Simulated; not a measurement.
Reactions of C2H9BSn, SMILES `C[B](C)[SnH3]`.

Program: an electronic-structure code. Geometries: PBE0-D4/def2-TZVP. ΔE: electronic, gas phase. CCSD(T)/CBS adds triple-zeta CCSD(T) − MP2 to the extrapolated MP2 energy (def2 sets, frozen cores). This one scheme is used for every species. Elements past krypton have def2 core potentials. For Sn outer-core shells are correlated without core-valence functions, which leaves a few kJ/mol of doubt a bond. One conformer a species, not always the lowest.

```
                                                       reaction  CCSD(T)/CBS(def2) (kJ/mol)
                   `C[B](C)[SnH3]` + HCl → `CB(C)Cl` + `[SnH4]`                        -105
                   `C[B](C)[SnH3]` + H₂O → `[OH][SnH3]` + `CBC`                         -14
`C[B](C)[SnH3]` + `C#CS[SiH3]` → `[SiH3][S][SnH3]` + `C#CB(C)C`                           ?
               `C[B](C)[SnH3]` + `CCN` → `CC[NH][SnH3]` + `CBC`                           5
              `C[B](C)[SnH3]` + CH₃NH₂ → `N[CH2][SnH3]` + `CBC`                          26
      `C[B](C)[SnH3]` + `CC(=N)O` → `N=C(O)[CH2][SnH3]` + `CBC`                          10
           `C[B](C)[SnH3]` + `C#CO` → `C#CB(C)C` + `[OH][SnH3]`                           ?
```

Problem. Fill in the missing values. (Estimate.)

Solution. The calculation gave: `C[B](C)[SnH3]` + `C#CS[SiH3]` → `[SiH3][S][SnH3]` + `C#CB(C)C`: -170.5 kJ/mol; `C[B](C)[SnH3]` + `C#CO` → `C#CB(C)C` + `[OH][SnH3]`: -177.9 kJ/mol.

Largest T1 diagnostic: 0.014, for `[OH][SnH3]`.

Wall-clock times of runs on species here (2 to 13 atoms): PBE0-D4/def2-TZVP relaxation (17 runs), 0.65 to 82 s each; PBE0-D4/def2-TZVP vibrational analysis (16 runs), 0.8 s to 4 min each. They ran on 2 to 4 threads of various AMD EPYC, Arm Neoverse and Intel Xeon processors (where recorded). Some hosts were shared, so the times are rough. The program was a development build.
